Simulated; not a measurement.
Values are calculated unless marked as measured or tabulated.
All-electron atom: neutral rubidium in [Ar] 3d10 4s1 4p6 5s1 6s1 (not the ground configuration). Code: a radial shooting solver on a logarithmic mesh with Libxc functionals. Model: scalar-relativistic Kohn-Sham, LDA (Slater exchange, Perdew-Wang correlation), spin-polarised, spherical densities, point nucleus; open shells are filled with parallel spins first (spin-orbit coupling, left out, can overturn this in heavy ions).

Unscreened Slater integrals over Kohn-Sham orbitals (hartree). They are taken over the spin-up orbitals.

integral       value
F0(6s,6s)   0.089313
F0(6s,5s)    0.11125
G0(6s,5s)  0.0061406
F0(6s,4p)    0.11900
G1(6s,4p)  0.0031133
F0(6s,4s)    0.11968
G0(6s,4s)  0.0019321
F0(5s,5s)    0.22383
F0(5s,4p)    0.28079
G1(5s,4p)   0.022586
F0(5s,4s)    0.28513
G0(5s,4s)   0.013384
F0(4p,4p)    0.55061
F2(4p,4p)    0.28813
F0(4p,4s)    0.58816
G1(4p,4s)    0.39339
F0(4s,4s)    0.63555

Time and hardware: the run behind this needed 0.18 s of wall time on one thread of AMD EPYC 7R43. The host was shared with other jobs, which can slow a run.
